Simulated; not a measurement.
Task: At+, configuration [Hg] 6p4. Method: non-relativistic Kohn-Sham, PBEsol, spin-polarised, spherical densities, point nucleus; open shells are filled with parallel spins first (spin-orbit coupling, left out, can overturn this in heavy ions); relativity is left out, which matters for an element this heavy; computed with a radial shooting solver on a logarithmic mesh with Libxc functionals. Some entries of the table are withheld. Estimate them.

orbital,occ.,eigenvalue (eV),r(max) (bohr),<r^2> (bohr^2)
1s up,1,-85140.41,0.01182,0.0004235
1s down,1,-85140.38,0.01182,0.0004235
2s up,1,-14484.13,0.06410,0.006546
2s down,1,-14484.11,0.06410,0.006546
2p up,3,-13970.51,0.04965,0.004817
2p down,3,-13970.48,0.04965,0.004817
3s up,1,-3520.819,0.1742,0.04000
3s down,1,-3520.797,0.1742,0.04000
3p up,3,-3274.072,0.1635,0.03666
3p down,3,-3274.045,0.1635,0.03666
3d up,5,-2812.956,0.1280,0.02798
3d down,5,-2812.930,0.1280,0.02798
4s up,1,-820.6156,0.3845,0.1861
4s down,1,-820.5743,0.3845,0.1861
4p up,3,-710.5789,0.3823,0.1888
4p down,3,-710.5346,0.3823,0.1888
4d up,5,-506.6226,0.3718,0.1928
4d down,5,-506.5758,0.3718,0.1928
4f up,7,-227.9300,0.3232,0.1983
4f down,7,-227.8802,0.3232,0.1982
5s up,1,-157.1849,0.8204,0.8665
5s down,1,-157.0720,0.8205,0.8661
5p up,3,-118.3282,0.8563,(1)
5p down,3,-118.2070,0.8565,(2)
5d up,5,-53.4445,(3),1.403
5d down,5,-53.2250,(4),1.391
6s up,1,-23.7269,(5),5.206
6s down,1,-22.4692,(6),5.189
6p up,3,-15.0309,2.194,7.156
6p down,1,-13.7271,2.186,7.305

Result: 
(1) 5p up <r^2> (bohr^2): 0.9807
(2) 5p down <r^2> (bohr^2): 0.9793
(3) 5d up r(max) (bohr): 0.9599
(4) 5d down r(max) (bohr): 0.9596
(5) 6s up r(max) (bohr): 1.921
(6) 6s down r(max) (bohr): 1.907

The calculation behind this needed 0.33 s of wall time on one thread (processor not recorded).
